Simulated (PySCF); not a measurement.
Species: Cu(NH3)(OMe), CH₆CuNO (singlet state).
SMILES: `C[O][Cu]<-[NH3]`

The closed-shell ground state was solved at several levels (PySCF, density fitting, gas phase, non-relativistic). Geometry: PBE0-D3(BJ)/def2-SVP; no solvent, vibrations or thermal averaging.

```json
{"level": "PBE/pcJ-1 (pcSseg-1 on Cu)", "basis functions": "186", "HOMO (eV)": "-3.47", "LUMO (eV)": "-1.14", "gap (eV)": "2.33", "dipole (D)": "7.60"}
{"level": "PBE/pcSseg-1 (pcSseg-2 on Cu)", "basis functions": "154", "HOMO (eV)": "-3.59", "LUMO (eV)": "-1.13", "gap (eV)": "2.46", "dipole (D)": "7.42"}
{"level": "B3LYP/pcSseg-1 (pcSseg-2 on Cu)", "basis functions": "154", "HOMO (eV)": "-4.84", "LUMO (eV)": "-0.63", "gap (eV)": "4.21", "dipole (D)": "7.80"}
{"level": "PBE0/def2-SVPD", "basis functions": "145", "HOMO (eV)": "-5.29", "LUMO (eV)": "-0.87", "gap (eV)": "4.42", "dipole (D)": "8.00"}
```

(1) Estimate the row for PBE0/pcSseg-1 (pcSseg-2 on Cu), a basis of 154 functions; the other rows only guide the guess.

(2) Over all these levels, which gives the widest orbital gap and which the narrowest?

(3) In the pcSseg-1 (pcSseg-2 on Cu) basis, how does the gap go with the fixed share of exact exchange?

(4) How far do the dipole and the HOMO energy spread over the levels?

Answers

(1) HOMO -5.06 eV, LUMO -0.25 eV, gap 4.81 eV, dipole 7.92 D.

(2) PBE0/pcSseg-1 (pcSseg-2 on Cu) (global hybrid, 25 % exact exchange) has the widest, 4.81 eV, and PBE/pcJ-1 (pcSseg-1 on Cu) (GGA) the narrowest, 2.33 eV. Functional and basis both differ between the two, so the spread mixes both effects.

(3) PBE (0 %) 2.46 eV; B3LYP (20 %) 4.21 eV; PBE0 (25 %) 4.81 eV. Each rise in the share widens the gap here.

(4) The dipole runs from 7.42 to 8.00 D (mean 7.75 D) and the HOMO from -5.29 to -3.47 eV.

Wall time of the runs with 10 atoms in the input: B3LYP/pcSseg-1 Cu:pcSseg-2 NMR shielding, 32 s; TDDFT PBE0/def2-SVPD, 54 s; PBE/pcJ-1 Cu:pcSseg-1 indirect spin-spin coupling, 57 s; PBE/pcSseg-1 Cu:pcSseg-2 NMR shielding, 59 s; PBE0/pcSseg-1 Cu:pcSseg-2 NMR shielding, 62 s. They ran on one thread of Intel Xeon at 2.5 GHz. Each time covers all that its run computed. The hosts were shared with other jobs, which can slow a run.
